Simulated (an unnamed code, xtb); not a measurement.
# CHBF2: where a starting geometry ends

The starting geometry of this gas-phase singlet has its atoms placed at random.

```xyz
5

C     1.2021    0.9042   -1.0834
B     0.0705    0.2207   -0.2965
F     0.3365    0.4500   -1.7485
F     1.4651   -0.5774   -0.1411
H     1.0060    0.7571    0.1150
```

Question: One run relaxed it with r2SCAN-D4/def2-SVP. What is a likely outcome?

Answer: It ends as `FB=CF`. Distances that change by over a tenth: C1–F3 (1.18 → 1.36 Å), C1–H5 (1.22 → 1.10 Å). Contacts that open: B2–F3 (1.49 → 2.45 Å), B2–H5 (1.15 → 2.18 Å). Contacts that close: B2–F4 (1.61 → 1.29 Å).

The energy falls by 10.00 eV over 38 steps:

| step | E − E(last) (eV) |
| --- | --- |
| 1 | 10.001 |
| 5 | 5.389 |
| 9 | 4.017 |
| 13 | 3.902 |
| 17 | 3.898 |
| 22 | 3.874 |
| 26 | 2.016 |
| 30 | 0.179 |
| 34 | 0.002 |
| 38 | 0.000 |

Final geometry (Å):

```csv
atom,x (Å),y (Å),z (Å)
C,0.7881,0.8431,-0.8790
B,0.8638,-0.3918,-0.2149
F,0.6106,0.9967,-2.2158
F,0.9447,-1.4768,0.4752
H,0.8731,1.7834,-0.3201
```

From the same start GFN2-xTB ends elsewhere, at `F[BH-]=[C+]F`.

From so rough a start the end depends on the optimiser's path, so another program may land elsewhere. The end wasn't checked by frequencies. Run with the unnamed code, 2.7 min on 1 thread of Intel(R) Xeon(R) Processor @ 2.50GHz (Skylake/Cascade Lake), with other jobs on the host.
